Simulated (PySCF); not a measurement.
Molecule: `C[C@@H]1CP(C)[C@@H]1[SiH3]`, C₅H₁₃PSi.

Bonds (- single, = double, # triple, : aromatic): C1-C2, C2-C3, C3-P4, P4-C5, P4-C6, C6-Si7, C6-C2. C1 carries H8, H9, H10; C2 carries H11; C3 carries H12, H13; C5 carries H14, H15, H16; C6 carries H17; Si7 carries H18, H19, H20. Stereochemistry as in C[C@@H]1CP(C)[C@@H]1[SiH3]. H12 is cis to C1 on the ring; H13 is trans to C1 on the ring.

Frames of a GFN2-xTB Langevin trajectory at 400 K; GIAO PBE0/pcSseg-1 shieldings in PySCF 2.14.0 with density-fitted response routines, gas phase, non-relativistic; equivalent atoms averaged within each frame.

δ = σ(ref) − σ, references computed at the same level: $^{13}$C (σref 186.93), $^{29}$Si (σref 349.16), $^{1}$H (σref 31.72) against TMS; $^{31}$P (σref 318.38) vs H3PO4. The references are static minima.

Problem. How do the shifts (ppm) fluctuate along the trajectory?

Solution. 
```
         time (fs)    C2    C3    C1    C5    C6     P4    Si7   H11  H18/H19/H20   H13
optimised geometry  35.2  28.2  25.4  16.7  20.4  -30.9  -78.5  3.62         3.92  1.61
               250  44.8  39.3  22.6  18.1  16.6  -19.9  -74.2  5.16         4.10  3.50
               425  35.8  42.5  23.4  21.2  29.7  -50.0  -75.9  3.42         4.52  3.22
               625  44.6  41.8  29.3  20.7  32.7  -37.5  -79.6  4.54         4.72  2.68
               800  40.1  29.5  25.3  20.2  33.0  -19.2  -70.7  4.28         4.86  1.32
              1000  35.7  37.7  19.4  11.3  39.3  -10.9  -69.8  3.54         4.72  2.36
    mean of frames  40.2  38.2  24.0  18.3  30.3  -27.5  -74.0  4.19         4.58  2.61
standard deviation   4.5   5.2   3.7   4.1   8.4   15.9    4.0  0.72         0.29  0.85
```

5 frames give an uncertainty of the mean of about the standard deviation over 2.2 at best, since frames this close in time may not be independent; classical motion lacks zero-point vibration, and the reference would need the same averaging.

Time and hardware: 6 timed runs behind this (PBE0/pcSseg-1 NMR shielding; inputs of 20 atoms) took 32 to 42 s of wall time each (median 34 s), on one thread of Arm Neoverse V1 or Arm Neoverse V2. The hosts were shared with other jobs.
